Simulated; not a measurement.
Reactions of CH₇FGeO₂Si (`[OH][GeH2][CH2][SiH](O)F`).

Gas-phase electronic energies from the program, PBE0-D4/def2-TZVP geometries. CCSD(T)/CBS adds triple-zeta CCSD(T) − MP2 to the extrapolated MP2 energy (def2 sets, frozen cores). This one scheme is used for every species. Double bonds are as drawn, so ΔE can hold a change between cis and trans. DFT in def2-TZVPP. Open shells (•) are unrestricted, without spin–orbit coupling. For Ge outer-core shells are correlated without core-valence functions, which leaves a few kJ/mol of doubt a bond. Scalar relativity is left out up to krypton. One conformer a species, not always the lowest.

| reaction | B2PLYP (eV) | PBE-D4 (eV) | CCSD(T)/CBS(def2) (eV) |
| --- | --- | --- | --- |
| `[OH][GeH2][CH2][SiH](O)F` + `O[SiH2]/C=C\[SiH2]O` → `O[SiH2]/C=[CH]\[GeH2][OH]` + `O[SiH2]C[SiH](O)F` | 0.12 | 0.15 | 0.11 |
| `[OH][GeH2][CH2][SiH](O)F` + `SS` → `[OH][GeH2][S]S` + `C[SiH](O)F` | -0.43 | -0.45 | -0.37 |
| `[OH][GeH2][CH2][SiH](O)F` + NH₃ → `[NH2][GeH2][OH]` + `C[SiH](O)F` | 0.04 | 0.15 | 0.13 |
| `[OH][GeH2][CH2][SiH](O)F` + `O[SiH2][SiH2]Cl` → `O[SiH](F)[SiH2]Cl` + `O[SiH2][CH2][GeH2][OH]` | 0.15 | 0.14 | 0.15 |
| `[OH][GeH2][CH2][SiH](O)F` + `BO` → `[BH2][GeH2][OH]` + `OC[SiH](O)F` | 3.04 | 2.94 | 3.06 |
| `[OH][GeH2][CH2][SiH](O)F` + `O[SiH](O)O[SiH](O)Cl` → `O[SiH](O)O[SiH](O)F` + `[OH][GeH2][CH2][SiH](O)Cl` | 0.02 | 0.04 | 0.02 |
| `[OH][GeH2][CH2][SiH](O)F` → `[CH2][SiH](O)F`• + `[OH][GeH2]`• | 3.63 | 3.69 | 3.95 |
| `[OH][GeH2][CH2][SiH](O)F` + `O[SiH](O)O` → `[OH][GeH2][OH]` + `O[SiH](O)C[SiH](O)F` | 0.66 | 0.57 | 0.70 |
| `[OH][GeH2][CH2][SiH](O)F` + `O[SiH3]` → `O[SiH2][GeH2][OH]` + `C[SiH](O)F` | 0.14 | 0.04 | 0.20 |
| `[OH][GeH2][CH2][SiH](O)F` + `O[SiH2]N[SiH](O)Cl` → `O[Si@H](F)N[Si@H](O)Cl` + `O[SiH2][CH2][GeH2][OH]` | -0.08 | -0.08 | -0.08 |

Largest T1 diagnostic: 0.015, for `[OH][GeH2]`•.

Wall times of runs on species here (4 to 14 atoms): PBE-D4/def2-TZVPP single point (27 runs), 0.65 to 17 s each on 2 to 4 threads, plus one NVIDIA H100 GPU for 11 of the runs; PBE0-D4/def2-TZVP vibrational analysis (16 runs), 7.5 s to 1.8 min each on 2 to 4 threads. They ran on various AMD EPYC, Arm Neoverse and Intel Xeon processors (where recorded). Some hosts and some GPUs were shared, and the program was a development build.
